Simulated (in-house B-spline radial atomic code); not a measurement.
The outermost shell (largest non-relativistic mean radius) with and without relativity; Dirac values are averaged over j. Computed with a radial B-spline atomic code at the basis-set limit: non-relativistic Hartree-Fock and Dirac-Hartree-Fock, averages of the configuration (point nuclei without relativity, finite nuclei with it).

```json
{"ion": "Be+", "configuration": "[He] 2s1", "outermost shell": "2s", "radius non-relativistic (bohr)": "2.28", "radius Dirac (bohr)": "2.2796", "radius change (%)": "-0.019481", "level non-relativistic (eV)": "-18.127", "level Dirac (eV)": "-18.13", "spin-orbit splitting (eV)": "-"}
{"ion": "Al+", "configuration": "[Ne] 3s2", "outermost shell": "3s", "radius non-relativistic (bohr)": "2.4297", "radius Dirac (bohr)": "2.4253", "radius change (%)": "-0.18155", "level non-relativistic (eV)": "-17.750", "level Dirac (eV)": "-17.782", "spin-orbit splitting (eV)": "-"}
{"ion": "Mn+", "configuration": "[Ar] 3d5 4s1", "outermost shell": "4s", "radius non-relativistic (bohr)": "2.9746", "radius Dirac (bohr)": "2.9465", "radius change (%)": "-0.94776", "level non-relativistic (eV)": "-14.332", "level Dirac (eV)": "-14.482", "spin-orbit splitting (eV)": "-"}
{"ion": "Se+", "configuration": "[Ar] 3d10 4s2 4p3", "outermost shell": "?", "radius non-relativistic (bohr)": "?", "radius Dirac (bohr)": "?", "radius change (%)": "?", "level non-relativistic (eV)": "?", "level Dirac (eV)": "?", "spin-orbit splitting (eV)": "?"}
{"ion": "Pm+", "configuration": "[Xe] 4f5 6s1", "outermost shell": "6s", "radius non-relativistic (bohr)": "4.3973", "radius Dirac (bohr)": "4.1949", "radius change (%)": "-4.603", "level non-relativistic (eV)": "-9.685", "level Dirac (eV)": "-10.159", "spin-orbit splitting (eV)": "-"}
{"ion": "Hg+", "configuration": "[Xe] 4f14 5d10 6s1", "outermost shell": "6s", "radius non-relativistic (bohr)": "3.0007", "radius Dirac (bohr)": "2.6127", "radius change (%)": "-12.931", "level non-relativistic (eV)": "-14.558", "level Dirac (eV)": "-17.384", "spin-orbit splitting (eV)": "-"}
{"ion": "Pb+", "configuration": "[Xe] 4f14 5d10 6s2 6p1", "outermost shell": "6p", "radius non-relativistic (bohr)": "3.1439", "radius Dirac (bohr)": "3.0383", "radius change (%)": "-3.3584", "level non-relativistic (eV)": "-13.209", "level Dirac (eV)": "-13.402", "spin-orbit splitting (eV)": "1.758"}
{"ion": "Rn+", "configuration": "[Xe] 4f14 5d10 6s2 6p5", "outermost shell": "?", "radius non-relativistic (bohr)": "?", "radius Dirac (bohr)": "?", "radius change (%)": "?", "level non-relativistic (eV)": "?", "level Dirac (eV)": "?", "spin-orbit splitting (eV)": "?"}
{"ion": "Ac+", "configuration": "[Rn] 7s2", "outermost shell": "7s", "radius non-relativistic (bohr)": "4.521", "radius Dirac (bohr)": "4.1095", "radius change (%)": "-9.1009", "level non-relativistic (eV)": "-9.679", "level Dirac (eV)": "-10.698", "spin-orbit splitting (eV)": "-"}
{"ion": "No+", "configuration": "[Rn] 5f14 7s1", "outermost shell": "7s", "radius non-relativistic (bohr)": "4.3361", "radius Dirac (bohr)": "3.6073", "radius change (%)": "-16.807", "level non-relativistic (eV)": "-9.836", "level Dirac (eV)": "-11.919", "spin-orbit splitting (eV)": "-"}
{"ion": "Sg+", "configuration": "[Rn] 5f14 6d3 7s2", "outermost shell": "?", "radius non-relativistic (bohr)": "?", "radius Dirac (bohr)": "?", "radius change (%)": "?", "level non-relativistic (eV)": "?", "level Dirac (eV)": "?", "spin-orbit splitting (eV)": "?"}
{"ion": "Bh+", "configuration": "[Rn] 5f14 6d4 7s2", "outermost shell": "7s", "radius non-relativistic (bohr)": "3.4868", "radius Dirac (bohr)": "2.7757", "radius change (%)": "-20.394", "level non-relativistic (eV)": "-12.774", "level Dirac (eV)": "-17.138", "spin-orbit splitting (eV)": "-"}
{"ion": "Hs+", "configuration": "[Rn] 5f14 6d5 7s2", "outermost shell": "7s", "radius non-relativistic (bohr)": "3.4051", "radius Dirac (bohr)": "2.6756", "radius change (%)": "-21.424", "level non-relativistic (eV)": "-13.110", "level Dirac (eV)": "-18.025", "spin-orbit splitting (eV)": "-"}
```

(1) Fill in the row of Se+.

(2) Fill in the row of Rn+.

(3) Fill in the row of Sg+.

## Answers

(1) outermost shell: 4p; radius non-relativistic (bohr): 2.1406; radius Dirac (bohr): 2.1324; radius change (%): -0.38064; level non-relativistic (eV): -20.040; level Dirac (eV): -20.044; spin-orbit splitting (eV): 0.44811.

(2) outermost shell: 6p; radius non-relativistic (bohr): 2.4235; radius Dirac (bohr): 2.3442; radius change (%): -3.2744; level non-relativistic (eV): -19.903; level Dirac (eV): -20.354; spin-orbit splitting (eV): 4.4458.

(3) outermost shell: 7s; radius non-relativistic (bohr): 3.5783; radius Dirac (bohr): 2.8863; radius change (%): -19.339; level non-relativistic (eV): -12.412; level Dirac (eV): -16.24.

Cost: 26 timed runs behind this needed 0.02 to 3 s of wall time each (median 0.28 s), on one thread (processor not recorded).
